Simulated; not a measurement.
Two members of one family (Series AlMe2X), computed with an electronic-structure code in the gas phase. The two geometries come from different levels. Binding counts from free atoms in the multiplicity of their measured ground term, without zero-point energy. A dash marks a value that wasn't run or was left out as unsound. The structures are stationary points that may keep the symmetry of their start. Remarks come from the PBE and PBE0 runs and from stability tests at other levels; not every state was tested. HOMO above LUMO (over both spins in singlets and doublets, within one spin in higher multiplets; at PBE or PBE0), or a gap under 0.15 eV within one spin, warns that the state may not be the lowest or that an electron is smeared out.

First: AlMe2(NMe2) (singlet, charge 0, PBE-D4/def2-SVP geometry).

```xyz
18

Al   -0.087   -0.059    0.865
C     1.491   -0.633    1.899
H     2.376    0.010    1.700
H     1.794   -1.672    1.648
H     1.300   -0.603    2.993
C    -1.841    0.398    1.640
H    -1.884    0.165    2.724
H    -2.673   -0.154    1.150
H    -2.071    1.479    1.529
N     0.092    0.061   -0.931
C     1.314   -0.260   -1.641
C    -0.972    0.489   -1.819
H     1.167   -1.085   -2.382
H     2.109   -0.583   -0.938
H     1.710    0.614   -2.216
H    -1.894    0.727   -1.250
H    -0.694    1.402   -2.400
H    -1.235   -0.296   -2.571
```

| level | HOMO (eV) | LUMO (eV) | gap (eV) | vertical IE (eV) | vertical triplet (eV) | binding per atom (eV) |
| --- | --- | --- | --- | --- | --- | --- |
| PBE-D4/def2-SVP | -4.78 | -0.58 | 4.19 | – | – | 3.94 |
| PBE-D4/def2-TZVP | -4.88 | -0.72 | 4.16 | 7.94 | 4.42 | 3.91 |
| r2SCAN-D4/def2-TZVP | -5.08 | -0.39 | 4.70 | – | 4.41 | 3.86 |
| PBE0-D4/def2-SVP | -6.02 | 0.19 | 6.20 | – | – | 3.89 |
| PBE0-D4/def2-TZVP | -6.10 | 0.05 | 6.15 | 7.97 | 4.54 | 3.86 |

Remarks: gap within one spin near zero at PBE or PBE0 (+1 doublet), gap within one spin near zero at PBE or PBE0 (triplet).

Second: AlMe2(OtBu) (singlet, charge 0, r2SCAN-D4/def2-SVP geometry).

```xyz
23

Al    1.117    0.614    1.204
C     2.087   -0.677    2.306
H     2.645   -0.212    3.134
H     2.816   -1.241    1.698
H     1.407   -1.432    2.740
C     1.336    2.551    1.342
H     0.365    3.056    1.488
H     1.758    2.968    0.411
H     1.998    2.858    2.168
O     0.037    0.018    0.052
C    -0.857   -0.469   -0.910
C    -0.344   -1.823   -1.413
C    -2.232   -0.632   -0.252
C    -0.935    0.537   -2.063
H    -1.015   -2.250   -2.176
H     0.657   -1.705   -1.858
H    -0.267   -2.534   -0.576
H    -2.165   -1.336    0.593
H    -2.977   -1.015   -0.967
H    -2.584    0.338    0.132
H     0.061    0.673   -2.513
H    -1.279    1.515   -1.690
H    -1.627    0.198   -2.849
```

Q: Estimate how these quantities change from the first to the second (second minus first).

A: 
```tsv
level	Δ HOMO (eV)	Δ LUMO (eV)	Δ gap (eV)	Δ vertical IE (eV)	Δ vertical triplet (eV)	Δ binding per atom (eV)
PBE-D4/def2-SVP	-0.87	0.01	0.87	–	–	0.20
PBE-D4/def2-TZVP	-0.89	0.00	0.89	0.45	0.46	0.19
r2SCAN-D4/def2-TZVP	-0.97	0.03	1.00	–	0.67	0.20
PBE0-D4/def2-SVP	-1.03	0.03	1.06	–	–	0.20
PBE0-D4/def2-TZVP	-1.03	0.02	1.05	0.86	0.84	0.19
```

Wall-clock times: PBE-D4/def2-SVP single point (2 runs, 18 to 23 atoms), 1.7 to 2.2 s each on 2 to 4 threads; PBE0-D4/def2-SVP single point (3 runs, 18 to 23 atoms), 2.5 to 11 s each on 2 to 4 threads; PBE-D4/def2-TZVP single point (6 runs, 18 to 23 atoms), 3.5 to 9.5 s each on 2 to 4 threads; PBE-D4/def2-SVP relaxation (18 atoms), 10 s on 2 threads; r2SCAN-D4/def2-SVP relaxation (23 atoms), 11 s on 4 threads; r2SCAN-D4/def2-TZVP single point (4 runs, 18 to 23 atoms), 7 to 31 s each on 2 to 4 threads; PBE0-D4/def2-TZVP single point (6 runs, 18 to 23 atoms), 6 to 29 s each on 2 to 4 threads. They ran on AMD EPYC 7R13 or Intel Xeon Platinum 8488C. Launch command of the longest: `dft run in.yaml --threads 2 --pin off --events-out ev --progress --plain --max-ram 32768MiB --backend cpu`. The times give a sense of scale, and aren't a controlled comparison. The hosts were shared, so the times are rough. The program was a development build.
